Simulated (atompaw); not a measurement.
**PBE PAW (atompaw) dataset for Cu, scalar-relativistic all-electron reference.**

atompaw 4.2.0.5 input, output lines left out:

```
Cu 29
GGA-PBE scalarrelativistic loggrid 1500 logderivrange -7 5 301
4 4 3 0 0 0
4 0 1
4 1 0
0 0 0
c
c
c
v
c
v
v
v
2
1.80 1.45 1.55 1.10
y
0.1
n
n
y
1.55
n
custom rrkj gramschmidtortho besselshape
3 -0.5 troulliermartins
1.80
1.80
1.15
1.80
1.25
1.25
```

All-electron outer shells of the reference configuration (PBE, scalar-relativistic, ld1.x):

```csv
shell,level (eV),outermost node (bohr),outermost maximum (bohr)
2p,-916.98,–,0.16
3s,-114.70,0.29,0.61
3p,-72.14,0.26,0.62
3d,-5.04,–,0.60
4s,-4.61,0.89,2.27
4p,-0.70,0.97,3.65
```

(1) Estimate the cutoffs (Ry, on a coarse ladder) from which the occupation-weighted sum of valence levels, in a spherical-Bessel basis at the reference potential, stays within 10 and 1 mRy of its value at 400 Ry.

(2) Does the potential have ghost states?

(3) Is the overlap operator S = 1 + Σ q|β⟩⟨β| positive definite (Bessel basis up to 400 Ry)?

Results:

(1) 100 Ry and 160 Ry.

(2) Ghost state, extra bound levels that the all-electron valence spectrum of the same l lacks: s at -46.1 eV. A true bound ghost makes a file unfit for plane-wave use.

(3) Yes: its lowest eigenvalue is 0.51 (s channel).

Run time: the atompaw run behind this needed 8.4 s on one thread (processor not recorded).
